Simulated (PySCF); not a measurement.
F6Ga2, singlet, at a GFN2-xTB geometry (such geometries of metal compounds can be far from the true shape); PySCF with SVWN5/STO-3G.

PySCF was given this input:
```python
from pyscf import gto, scf, dft

mol = gto.M(
    atom='''
Ga    1.49344087   -0.01219312    0.00487667
Ga   -1.49344087    0.01219312   -0.00487667
F     0.00997629    1.22366173    0.00435718
F     2.24652535   -0.02381665    1.54492966
F     2.25665567   -0.01294933   -1.53022501
F    -0.00997629   -1.22366173   -0.00435718
F    -2.25665567    0.01294933    1.53022501
F    -2.24652535    0.02381665   -1.54492966
''',
    basis='sto-3g',
    verbose=4,
)

mf = dft.RKS(mol)
mf.xc = 'lda,vwn'
mf.kernel()
mf.analyze()
```

Question: Predict the main parts of the log of this PySCF run.

Answer: 
```
PySCF version 2.14.0

[INPUT] verbose = 4
[INPUT] num. atoms = 8
[INPUT] num. electrons = 116
[INPUT] charge = 0
[INPUT] spin (= nelec alpha-beta = 2S) = 0
[INPUT] symmetry False subgroup None
[INPUT] Mole.unit = angstrom
[INPUT] Symbol           X                Y                Z      unit          X                Y                Z       unit  Magmom
[INPUT]  1 Ga     1.493440870000  -0.012193120000   0.004876670000 AA    2.822194227532  -0.023041657404   0.009215570700 Bohr   0.0
[INPUT]  2 Ga    -1.493440870000   0.012193120000  -0.004876670000 AA   -2.822194227532   0.023041657404  -0.009215570700 Bohr   0.0
[INPUT]  3 F      0.009976290000   1.223661730000   0.004357180000 AA    0.018852455839   2.312385538811   0.008233876875 Bohr   0.0
[INPUT]  4 F      2.246525350000  -0.023816650000   1.544929660000 AA    4.245317643393  -0.045006945705   2.919493939117 Bohr   0.0
[INPUT]  5 F      2.256655670000  -0.012949330000  -1.530225010000 AA    4.264461173747  -0.024470687197  -2.891706177860 Bohr   0.0
[INPUT]  6 F     -0.009976290000  -1.223661730000  -0.004357180000 AA   -0.018852455839  -2.312385538811  -0.008233876875 Bohr   0.0
[INPUT]  7 F     -2.256655670000   0.012949330000   1.530225010000 AA   -4.264461173747   0.024470687197   2.891706177860 Bohr   0.0
[INPUT]  8 F     -2.246525350000   0.023816650000  -1.544929660000 AA   -4.245317643393   0.045006945705  -2.919493939117 Bohr   0.0

nuclear repulsion = 1161.3498595273
number of shells = 34
number of NR pGTOs = 198
number of NR cGTOs = 66
basis = sto-3g
ecp = {}

******** <class 'pyscf.dft.rks.RKS'> ********
method = RKS
initial guess = minao
damping factor = 0
level_shift factor = 0
DIIS = <class 'pyscf.scf.diis.CDIIS'>
diis_start_cycle = 1
diis_space = 8
diis_damp = 0
SCF conv_tol = 1e-09
SCF conv_tol_grad = None
SCF max_cycles = 50
direct_scf = True
direct_scf_tol = 1e-13
XC library pyscf.dft.libxc version 7.1.2
    S. Lehtola, C. Steigemann, M. J. T. Oliveira, and M. A. L. Marques,  SoftwareX 7, 1–5 (2018)
XC functionals = lda,vwn
    P. A. M. Dirac,  Math. Proc. Cambridge Philos. Soc. 26, 376 (1930)
    F. Bloch,  Z. Phys. 57, 545 (1929)
    S. H. Vosko, L. Wilk, and M. Nusair,  Can. J. Phys. 58, 1200 (1980)
radial grids:
    Treutler-Ahlrichs [JCP 102, 346 (1995); DOI:10.1063/1.469408] (M4) radial grids

becke partition: Becke, JCP 88, 2547 (1988); DOI:10.1063/1.454033
pruning grids: <function nwchem_prune>
grids dens level: 3
symmetrized grids: False
atomic radii adjust function: <function treutler_atomic_radii_adjust>
small_rho_cutoff = 0
Set gradient conv threshold to 3.16228e-05
Initial guess from minao.
tot grids = 127384
init E= -4380.83565710148
  HOMO = -0.691088267533599  LUMO = -0.586869318347694  gap/eV = 2.83594
cycle= 1 E= -4384.45930470526  delta_E= -3.62  |g|= 0.582  |ddm|= 3.68
  HOMO = 0.240357001860014  LUMO = 0.246613610812788  gap/eV = 0.17025
cycle= 2 E= -4367.46074498127  delta_E=   17  |g|= 8.36  |ddm|= 8.28
  HOMO = 0.128563930772108  LUMO = 0.131026122310214  gap/eV = 0.06700
cycle= 3 E= -4381.05941655105  delta_E= -13.6  |g|= 3.42  |ddm|= 5.09
  HOMO = 0.0675396331468184  LUMO = 0.0980026798448643  gap/eV = 0.82894
cycle= 4 E= -4384.49731595538  delta_E= -3.44  |g|= 0.616  |ddm|=  3.8
  HOMO = 0.0313542306897925  LUMO = 0.0507780325188101  gap/eV = 0.52855
cycle= 5 E= -4384.66743457477  delta_E= -0.17  |g|= 0.265  |ddm|= 1.36
  HOMO = 0.0236314343799333  LUMO = 0.0464273064604336  gap/eV = 0.62031
cycle= 6 E= -4384.68681286125  delta_E= -0.0194  |g|= 0.103  |ddm|= 0.327
  HOMO = 0.00176174511152016  LUMO = 0.0396794490630844  gap/eV = 1.03179
cycle= 7 E= -4384.68619014977  delta_E= 0.000623  |g|= 0.105  |ddm|= 0.466
  HOMO = 0.0103458386635285  LUMO = 0.041971357346448  gap/eV = 0.86057
cycle= 8 E= -4384.69035936218  delta_E= -0.00417  |g|= 0.0398  |ddm|= 0.304
  HOMO = 0.00839731802143545  LUMO = 0.0407962214178983  gap/eV = 0.88162
cycle= 9 E= -4384.69090715398  delta_E= -0.000548  |g|= 0.00811  |ddm|= 0.0714
  HOMO = 0.00768889298642467  LUMO = 0.0405802386221774  gap/eV = 0.89502
cycle= 10 E= -4384.69095112368  delta_E= -4.4e-05  |g|= 0.000454  |ddm|= 0.0424
  HOMO = 0.00770420756471707  LUMO = 0.040596228328782  gap/eV = 0.89504
cycle= 11 E= -4384.69095122812  delta_E= -1.04e-07  |g|= 4.6e-05  |ddm|= 0.00174
  HOMO = 0.00770616408481978  LUMO = 0.040597652922874  gap/eV = 0.89502
cycle= 12 E= -4384.69095123067  delta_E= -2.55e-09  |g|= 2.83e-05  |ddm|= 0.000385
  HOMO = 0.00770651236276804  LUMO = 0.0405979844003114  gap/eV = 0.89502
cycle= 13 E= -4384.69095123068  delta_E= -9.09e-12  |g|= 2.77e-05  |ddm|= 8.45e-05
  HOMO = 0.00769528591139018  LUMO = 0.0405938653633198  gap/eV = 0.89522
Extra cycle  E= -4384.69095120964  delta_E= 2.1e-08  |g|= 0.000235  |ddm|= 0.000488
SCF not converged.
SCF energy = -4384.69095120964
**** SCF Summaries ****
Total Energy =                       -4384.690951209639934
Nuclear Repulsion Energy =            1161.349859527303806
One-electron Energy =                -8470.279164550349378
Two-electron Energy =                 2924.238353813404956
Two-electron Coulomb Energy =         3127.936628195787762
DFT Exchange-Correlation Energy =     -203.698274382382721
HOMO-LUMO gap [eV] =                     0.895215944976098
**** MO energy ****
MO #1   energy= -366.39490515517   occ= 2
MO #2   energy= -366.394868092086  occ= 2
MO #3   energy= -43.9460847053193  occ= 2
MO #4   energy= -43.9455069228927  occ= 2
MO #5   energy= -39.9593637992869  occ= 2
MO #6   energy= -39.9593176176336  occ= 2
MO #7   energy= -39.9518634270537  occ= 2
MO #8   energy= -39.9518268115149  occ= 2
MO #9   energy= -39.9399461811993  occ= 2
MO #10  energy= -39.9398825421117  occ= 2
MO #11  energy= -23.81368941715    occ= 2
MO #12  energy= -23.8130602379128  occ= 2
MO #13  energy= -23.7405211980246  occ= 2
MO #14  energy= -23.7403794819433  occ= 2
MO #15  energy= -23.7402062243315  occ= 2
MO #16  energy= -23.7402025898656  occ= 2
MO #17  energy= -4.83852068732814  occ= 2
MO #18  energy= -4.83830580155688  occ= 2
MO #19  energy= -3.23246434864587  occ= 2
MO #20  energy= -3.23153791537602  occ= 2
MO #21  energy= -3.21610365473093  occ= 2
MO #22  energy= -3.21581698628254  occ= 2
MO #23  energy= -3.1964111874376   occ= 2
MO #24  energy= -3.19477722894099  occ= 2
MO #25  energy= -1.01421292979715  occ= 2
MO #26  energy= -0.982840797867801 occ= 2
MO #27  energy= -0.950926661467552 occ= 2
MO #28  energy= -0.948609563598515 occ= 2
MO #29  energy= -0.943136334737234 occ= 2
MO #30  energy= -0.942813859454677 occ= 2
MO #31  energy= -0.3960319572312   occ= 2
MO #32  energy= -0.33968868844244  occ= 2
MO #33  energy= -0.338764515356043 occ= 2
MO #34  energy= -0.279548937302939 occ= 2
MO #35  energy= -0.27651282038791  occ= 2
MO #36  energy= -0.264238532632888 occ= 2
MO #37  energy= -0.24511051789303  occ= 2
MO #38  energy= -0.214219195921674 occ= 2
MO #39  energy= -0.204413881885897 occ= 2
MO #40  energy= -0.198759429888726 occ= 2
MO #41  energy= -0.195062584506066 occ= 2
MO #42  energy= -0.177786661756257 occ= 2
MO #43  energy= -0.174185779616862 occ= 2
MO #44  energy= -0.170526309349465 occ= 2
MO #45  energy= -0.152231340722017 occ= 2
MO #46  energy= -0.151648980763927 occ= 2
MO #47  energy= -0.151423541666335 occ= 2
MO #48  energy= -0.149304401590045 occ= 2
MO #49  energy= -0.0574935413515743 occ= 2
MO #50  energy= -0.0383695131564935 occ= 2
MO #51  energy= -0.0146361356586653 occ= 2
MO #52  energy= -0.0142206532115821 occ= 2
MO #53  energy= -0.00364808871022732 occ= 2
MO #54  energy= -0.00215615968866761 occ= 2
MO #55  energy= 0.00320878015640724 occ= 2
MO #56  energy= 0.00501294074047098 occ= 2
MO #57  energy= 0.00588010162349378 occ= 2
MO #58  energy= 0.00769528591139018 occ= 2
MO #59  energy= 0.0405938653633198 occ= 0
MO #60  energy= 0.0738024818886013 occ= 0
MO #61  energy= 0.0832401691424708 occ= 0
MO #62  energy= 0.154392033669427  occ= 0
MO #63  energy= 0.188801599967623  occ= 0
MO #64  energy= 0.239794736574853  occ= 0
MO #65  energy= 0.253693598108365  occ= 0
MO #66  energy= 0.274821842027499  occ= 0
 ** Mulliken pop on meta-lowdin orthogonal AOs  **
 ** Mulliken pop  **
 ** Mulliken atomic charges  **
charge of    0Ga =      0.13656
charge of    1Ga =      0.13674
charge of    2F =     -0.02928
charge of    3F =     -0.05367
charge of    4F =     -0.05367
charge of    5F =     -0.02928
charge of    6F =     -0.05370
charge of    7F =     -0.05370
Dipole moment(X, Y, Z, Debye): -0.00050,  0.00000, -0.00000
```

Convergence was not reached.
